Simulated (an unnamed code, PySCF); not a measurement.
Gas-phase reaction in SMILES: FC(F)(F)C(Cl)Cl -> FC(F)(F)[CH]Cl + Cl atom (the C-Cl bond at the site shown breaks; other sites are not compared here)
Structures are relaxed separately at B3LYP-D3(BJ)/def2-TZVP in the unnamed code, one conformer each, not searched for the lowest.

Wanted: bond dissociation energy (enthalpy at 298 K, with B3LYP-D3(BJ) rigid-rotor harmonic-oscillator terms from PySCF), in kcal/mol. Correlated levels leave the core frozen unless marked. Open shells are spin-unrestricted. Spin-orbit coupling is left out. No relativistic terms. Basis-set limits of correlation are two-point, X^-3; Hartree-Fock from the larger set. The bracket is a focal-point correction in the basis named.

| level | program | bond dissociation energy (kcal/mol) | minus last row |
|---|---|---|---|
| HF/cc-pV(D+d)Z | unnamed code | 41.3 | -36.7 |
| HF/cc-pV(Q+d)Z | unnamed code | 42.3 | -35.7 |
| HF-D4/def2-TZVPD | PySCF + dftd4 | 48.5 | -29.5 |
| BLYP-D4/def2-TZVPD | unnamed code + dftd4 | 71.1 | -6.9 |
| r2SCAN-D4/def2-TZVPD | unnamed code + dftd4 | 72.8 | -5.2 |
| PBE0/def2-SVP | unnamed code | 73.5 | -4.5 |
| PBE0/def2-TZVPD | unnamed code | 73.2 | -4.8 |
| r2SCANh/def2-TZVPD | unnamed code | 71.4 | -6.6 |
| M06-2X/def2-TZVPD | PySCF | 77.4 | -0.6 |
| HSE06/def2-TZVPD | unnamed code | 73.4 | -4.6 |
| CAM-B3LYP/def2-TZVPD | unnamed code | 69.7 | -8.3 |
| B2GP-PLYP/def2-TZVPD | unnamed code | 73.1 | -4.9 |
| MP2/6-31G | unnamed code | 54.2 | -23.8 |
| MP2/cc-pV(T+d)Z | unnamed code | 81.0 | 3.0 |
| RI-MP2/CBS(cc-pV(T+d)Z,cc-pV(Q+d)Z)+[CCSD(T)-MP2]/cc-pV(T+d)Z | unnamed code | 78.0 | 0.0 |
